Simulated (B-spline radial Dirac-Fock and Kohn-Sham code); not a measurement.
These are calculated numbers from a radial finite-basis atomic code; the model is ΔSCF Dirac-Fock with Breit, self-energy and vacuum polarisation, finite nucleus, configuration average. Electron correlation is not included.

Q: An atom or ion in its tabulated ground configuration has these computed binding energies (the last is its least bound level). Which is it?

```tsv
level	binding energy (eV)
2s	28686.1
3s	7736.2
3p3/2	5851.9
3d5/2	4908.3
4p1/2	2112.6
4f5/2	903.9
6p	250.7
```

A: Md¹⁴⁺: Z = 101 with 87 electrons, [Xe] 4f14 5d10 5f6 6s2 6p1.
